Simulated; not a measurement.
Results of a calculation; reference values are marked as such.
Fractional charge and spin in the 6d shell of bohrium: the spin-up occupation runs from 1 to 2 and the spin-down occupation from 1 to 2; the fullest corner is Bh2+, [Rn] 5f14 7s(up 0.5, down 0.5) 6d(up 2, down 2). Level of theory: scalar-relativistic Kohn-Sham, BLYP, spin-polarised, spherical densities, finite nucleus; Fermi nuclear charge, rms radius of each element as measured or else 0.836 A^(1/3) + 0.57 fm (a radial shooting solver on a logarithmic mesh with Libxc functionals). Energy (eV) minus the two flat planes that join the four corners (they meet along the diagonal where the two added fractions sum to one electron); zero is where a piecewise linear energy would lie.

down \ up       1    1.25     1.5    1.75       2
1           0.000  -1.060  -1.407  -1.050   0.000
1.25       -1.060  -1.365  -0.968   0.119  -0.978
1.5        -1.407  -0.968   0.159  -0.900  -1.295
1.75       -1.050   0.119  -0.900  -1.257  -0.964
2           0.000  -0.978  -1.295  -0.964   0.000

Corners above the fullest one (they belong to Bh3+ and the next ion): (up 2, down 1) 26.596 eV, (up 1, down 2) 26.596 eV, (up 1, down 1) 64.643 eV. With half an added electron in each spin the energy lies 0.159 eV from the planes, and with half an added electron in spin up alone -1.407 eV. The planes are only a guide here: the flat-plane condition holds for ground states with one frontier orbital, while this shell is degenerate and averaged over m.

Cost: 15 timed runs behind this took 0.39 to 0.4 s of wall time each (median 0.39 s), on one thread (processor not recorded).
